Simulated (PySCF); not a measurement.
**Substituent effects on heavy-element NMR**

GIAO PBE0/pcSseg-1 with x2c-TZVPall-2c (s decontracted) on the heavy atoms, X2C, PBE0-D3(BJ)/def2-SVP geometries, gas phase, PySCF. M is the heaviest atom of each compound, L the lightest kind of atom bonded to it; the spin change is spin–orbit less spin-free X2C; one conformer each, equivalent atoms averaged; a dash stands where the basis or a missing run makes a value unusable.

Known, with spin–orbit coupling:
| compound | M | σ(M), ppm | δ(M), ppm (reference) | L | σ(L), ppm | spin change at L, ppm | size of Vzz(M), au | ρ(M) less the first compound's, bohr⁻³ |
| --- | --- | --- | --- | --- | --- | --- | --- | --- |
| RuCp(CO)2(CN) | Ru | 973 | -2772 (RuO4) | C | 93.1 | +1.1 | 1.34 | – |
| RuCp(CO)2Me | Ru | 1100 | -2899 (RuO4) | C | 92.7 | +0.9 | 1.16 | 0.0 |

Task: Fill in the table for: RuCp(CO)2Cl; RuCp(CO)2F; RuCp(CO)2(OH); RuCp(CO)2(PH2); RuCp(CO)2(SH); RuCp(CO)2(SiH3).

Result: 
```
       compound   M  σ(M), ppm  δ(M), ppm (reference)  L  σ(L), ppm  spin change at L, ppm  size of Vzz(M), au  ρ(M) less the first compound's, bohr⁻³
    RuCp(CO)2Cl  Ru        105           -1906 (RuO4)  C       93.2                   +1.2                1.34                                    -1.0
     RuCp(CO)2F  Ru       -590           -1212 (RuO4)  C       92.6                   +1.2                1.29                                    -0.8
  RuCp(CO)2(OH)  Ru        -96           -1705 (RuO4)  C       90.1                   +1.0                1.27                                    -0.5
 RuCp(CO)2(PH2)  Ru       1229           -3027 (RuO4)  C       92.8                   +0.9                1.16                                    -0.4
  RuCp(CO)2(SH)  Ru        669           -2469 (RuO4)  C       92.2                   +1.1                1.23                                    -0.7
RuCp(CO)2(SiH3)  Ru       1574           -3372 (RuO4)  C       94.4                   +0.8                1.16                                    -0.1
```

Timing: 16 timed runs behind this (inputs of 16 to 19 atoms) needed 1.8 to 16 min of wall time each (median 5.2 min), on one thread of various AMD EPYC and Arm Neoverse processors. The hosts were shared, so the times are rough.
